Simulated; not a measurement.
Values are calculated unless marked as measured or tabulated.
Species: Lr77+. Configuration: [Ar] 3d8. Level of theory: non-relativistic Kohn-Sham, TPSS, spin-polarised, spherical densities, point nucleus; open shells are filled with parallel spins first (spin-orbit coupling, left out, can overturn this in heavy ions); meta-GGA in the generalised Kohn-Sham scheme; relativity is left out, which matters for an element this heavy (a radial shooting solver on a logarithmic mesh with Libxc functionals).

Normalised radial functions P(r) = r R(r), r in bohr:

r         3d down
0.001802   0.0004
0.002272   0.0008
0.002888   0.0016
0.003642   0.0031
0.00463    0.0062
0.005839   0.0119
0.007423   0.0232
0.009362   0.0437
0.0119     0.0824
0.01513    0.1520
0.01908    0.2674
0.02426    0.4635
0.03059    0.7565
0.03889    1.1897
0.04904    1.7269
0.06234    2.3367
0.07862    2.8345
0.09995    3.0473
0.1271     2.7872
0.1602     2.1107
0.2037     1.2342
0.2569     0.5419
0.3266     0.1553
0.4118     0.0284
0.5236     0.0026
0.6603     0.0001
0.8394     0.0000

3d down: eigenvalue -10232.7 eV, 0 radial nodes, <r> = 0.118 bohr, 90 % of the charge inside 0.180 bohr.

Cost: the calculation behind this took 0.1 s on one thread (processor not recorded).
